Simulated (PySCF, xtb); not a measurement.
Al2(mu-H)2(Cl)4 (Al2Cl4H2), SMILES [Cl][AlH][Cl].[Cl][AlH][Cl] (of the two monomers; the molecule is their bridged dimer), neutral, multiplicity 1.

GFN2-xTB run with xtb at its own geometry gives an orbital gap of 4.57 eV and a dipole moment of 0.00 D.

The structure is a stationary point at PBE0-D3(BJ)/def2-SVP. The isomer is the one that the SMILES or the coordinates give; other isomers of the formula were not compared.

### Question
What does ωB97X/def2-TZVP (PySCF) give? (An estimate is asked for; the answer gives what the named calculation found.)

### Answer
gap 12.29 eV (levels -11.90 and 0.40 eV), dipole 0.00 D.
